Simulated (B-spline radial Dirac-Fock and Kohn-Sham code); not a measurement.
**X-ray scattering factor of Dy⁵⁵⁺**

System: the Dy⁵⁵⁺ ion, configuration [Ne] 3s1.

Level of theory: Dirac-Fock orbitals of the configuration average with a finite nucleus; a radial finite-basis atomic code. f₀ is the Fourier transform of the spherical electron density, S the Waller-Hartree incoherent function, and s = sin θ/λ.

```csv
s (Å⁻¹),f₀,S
0,11.000,0.000
0.09,10.993,0.010
0.1,10.992,0.013
0.12,10.988,0.018
0.15,10.981,0.029
0.17,10.976,0.037
0.21,10.963,0.056
0.25,10.948,0.079
0.29,10.930,0.105
0.35,10.898,0.152
0.41,10.861,0.207
0.49,10.803,0.291
0.58,10.726,0.400
0.69,10.617,0.550
0.82,10.468,0.747
0.98,10.258,1.010
1.16,9.992,1.323
1.38,9.635,1.713
1.64,9.182,2.169
1.95,8.619,2.697
2.32,7.945,3.310
2.76,7.169,4.025
3.27,6.326,4.831
```

f₀ starts at the number of electrons, 11. The sum of ⟨r²⟩ over the electrons is 0.1140 bohr².

Values without a named source are computed, but for edge energies of neutral atoms, which are taken from tables.
